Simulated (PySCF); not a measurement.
Structure problem from calculated spectra and properties.

Formula: C7H6.

* Dipole: 1.35 D [PBE0/def2-SVPD]
* Rotational structure: rotational constants A, B, C: 4.805, 1.917, 1.477 GHz [GFN2-xTB]
* UV, first state: lowest singlet excitation: 4.58 eV (271 nm, f = 0.016) [TDDFT PBE0/def2-SVPD]
* UV, strongest line: among the 6 lowest singlet transitions: S3 at 5.36 eV (231 nm, f = 0.388) [TDDFT PBE0/def2-SVPD]
* Polarisability: 82.2 au [PBE0/def2-SVPD]
* 13C NMR: chemical shifts (computed TMS as zero) by class: 135.4 (1 C), 129.3 (1 C), 125.9 (1 C), 114.2 (1 C), 93.3 (1 C), 66.8 (1 C), 8.5 (1 C) ppm [GIAO PBE0/pcSseg-1]
* 1H NMR: chemical shifts (computed TMS as zero) by class: 7.03 (1 H), 6.96 (1 H), 6.19 (1 H), 6.18 (1 H), 2.20 (1 H), 0.97 (1 H) ppm [GIAO PBE0/pcSseg-1]
* Triplet: lowest triplet excitation (Tamm–Dancoff): 2.96 eV [TDA PBE0/def2-SVPD]

Gas-phase values; electronic properties from PySCF, density fitting. Levels stand in brackets. Isolated species at its GFN2-xTB geometry (one conformer only). NMR values are class means; diastereotopic atoms form classes of their own.

Problem. What is the compound? Reason from the data.

Solution. Numbering: `[CH:1]#[C:2][C@@H:3]1[CH:4]=[C:5]1[CH:6]=[CH2:7]`. Its formula, C7H6, gives 5 degrees of unsaturation: 1 ring and 4 π bonds in the structure found. 7 carbons fall into 7 classes; from least to most shielded: terminal =CH2 carbon [C7] (135.4 ppm), alkene CH carbon [C6] (129.3 ppm), fully substituted alkene carbon [C5] (125.9 ppm), alkene CH carbon [C4] (114.2 ppm), alkyne carbon [C2] (93.3 ppm), terminal alkyne carbon [C1] (66.8 ppm), allylic carbon [C3] (8.5 ppm). Hydrogen classes from least to most shielded: 1 H on an alkene CH carbon, C4 (7.03 ppm), 1 H on an alkene CH carbon, C6 (6.96 ppm), 1 H on a terminal =CH2 carbon, C7 (6.19 ppm), 1 H on a terminal =CH2 carbon, C7 (6.18 ppm), 1 H on an allylic carbon, C3 (2.20 ppm), 1 H on a terminal alkyne carbon, C1 (0.97 ppm). The optimised geometry has point group C1 and is an asymmetric top. Structure: `C#C[C@@H]1C=C1C=C`. Computed isomers that give other values at the same levels: `c1ccc2c(c1)C2` (13C chemical shifts (computed TMS as zero) by class: 134.3 (2 C), 133.4 (2 C), 118.6 (2 C), 21.9 (1 C) ppm); `C#CC=C=C=CC` (13C chemical shifts (computed TMS as zero) by class: 188.9 (1 C), 170.0 (1 C), 121.3 (1 C), 92.4 (1 C), 92.3 (1 C), 85.5 (1 C), 24.2 (1 C) ppm); `C#CC1=CC=CC1` (rotational constant A: 8.459 GHz; this holds for the one conformer computed). The assignments are read from this structure; whether some other isomer fits the data as well wasn't checked. The mirror image fits equally.

Conformer computed: `[CH:1]#[C:2][C@@H:3]1[CH:4]=[C:5]1[CH:6]=[CH2:7]`: C4–C5–C6–C7 -177°.

Time and hardware: 5 timed runs behind this (inputs of 13 atoms) took 11 to 27 s of wall time each (median 19 s), on one thread of Intel Xeon Platinum 8488C (where recorded). Of these: PBE0/pcSseg-1 NMR shielding (3 runs), 11 to 19 s each; TDDFT PBE0/def2-SVPD, 24 s. Each time covers all that its run computed. Some hosts were shared, so the times are rough.
